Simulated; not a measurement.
Saddle point of CH₆BNS, singlet (CH₆BNS ([CH3][NH][BH][SH]) → CH₅N ([CH3][NH2]) + BHS ([BH][S]) (still joined by a long B–N bond); bonds formed: N2–H5; bonds broken: S4–H5; bonds weakened to dative contacts: B1–N2), PBE0-D4/def2-TZVP structure:

B1  (-0.351, -0.063, 1.323)
N2  (-0.038, 0.529, -0.054)
C3  (0.040, -0.393, -1.185)
S4  (1.029, 0.362, 2.300)
H5  (1.054, 0.832, 0.764)
H6  (-1.341, -0.687, 1.557)
H7  (-0.616, 1.334, -0.278)
H8  (0.375, 0.133, -2.080)
H9  (0.769, -1.171, -0.953)
H10  (-0.920, -0.875, -1.395)
(Å)

Energies are electronic, without zero-point energy. Barriers and step energies count from the start structure reached by relaxing down the imaginary mode; all methods use the PBE0-D4 structures, on which another method's saddle can fall below an end. Program: an electronic-structure code. Basis: def2-TZVPP, with def2-QZVPP for the basis limit. Cores are frozen in the correlated methods. B3LYP uses VWN-RPA correlation. Extrapolation: Hartree–Fock as exp(−7.88 √X), correlation as X^−2.97.

```csv
method,barrier (kcal/mol),step energy (kcal/mol)
SPW92,35.64,22.53
PBE-D4,?,22.58
BLYP-D4,41.66,23.17
r2SCAN-D4,41.37,23.00
B97M-V,43.97,23.06
PBE0-D4,42.24,23.34
B3LYP-D4,44.58,23.93
r2SCAN0-D4,?,23.49
BHLYP-D4,49.25,24.88
CAM-B3LYP-D4,46.40,25.00
wB97X-V,45.93,24.54
wB97M-V,44.85,23.53
B2PLYP,44.47,23.19
PBE-QIDH,43.91,22.98
RPA on PBE,43.53,22.36
HF,57.55,26.19
MP2,?,21.39
CCSD,47.12,23.11
CCSD(T),44.29,22.00
```

Q: Fill in the withheld barriers. (An estimate is asked for; the value comes from the calculation.)

A: Computed: PBE-D4 38.51; r2SCAN0-D4 43.92; MP2 42.18 kcal/mol. Each is the energy of the saddle less that of the start structure, by the same method.

For comparison, the barrier by CCSD(T) at an estimated basis limit (MP2 extrapolated from triple and quadruple zeta, plus CCSD(T) − MP2 in triple zeta) is 43.86 kcal/mol.

The T1 diagnostic stays at or below 0.017.

Labels in which every atom is bracketed show which atoms are joined, not bond orders.

For scale, one of the runs: CCSD(T)/def2-TZVPP, 219 basis functions, launched by `dft run in.yaml --threads 4 --pin off --events-out ev --progress --plain --max-ram 9574MiB`. Time: 2.1 min of wall clock on 4 CPU threads of an AMD EPYC; the host was shared. Peak host memory: 3.4 GiB.
